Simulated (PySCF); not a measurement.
One ligand changed at a time: L-Au-X. Gas-phase values, no solvent. One relaxed conformer stands for each flexible species; it need not be the lowest. Multiplicities are imposed; where one is given, others were not computed.

Level of theory: B3LYP-D3(BJ)/def2-TZVP // PBE-D3(BJ)/def2-SVP (PySCF). B3LYP has the VWN-RPA correlation part, as in Gaussian. 

```json
[
 {"species": "L = CO, X = H", "coordination number": "2", "HOMO–LUMO gap (eV)": "5.17"},
 {"species": "L = H2O, X = F ([Au(H2O)(F)])", "coordination number": "…", "HOMO–LUMO gap (eV)": "5.34"},
 {"species": "L = H2O, X = CH3 ([Au(H2O)(CH3)])", "coordination number": "2", "HOMO–LUMO gap (eV)": "5.23"},
 {"species": "L = CNH, X = CH3 ([Au(CNH)(CH3)])", "coordination number": "2", "HOMO–LUMO gap (eV)": "…"},
 {"species": "L = CNH, X = H", "coordination number": "2", "HOMO–LUMO gap (eV)": "…"},
 {"species": "L = CNH, X = OH", "coordination number": "2", "HOMO–LUMO gap (eV)": "5.21"}
]
```

Task: Complete the blanks.

Result: 
- L = H2O, X = F ([Au(H2O)(F)]), coordination number: 2
- L = CNH, X = CH3 ([Au(CNH)(CH3)]), HOMO–LUMO gap (eV): 5.25
- L = CNH, X = H, HOMO–LUMO gap (eV): 5.38
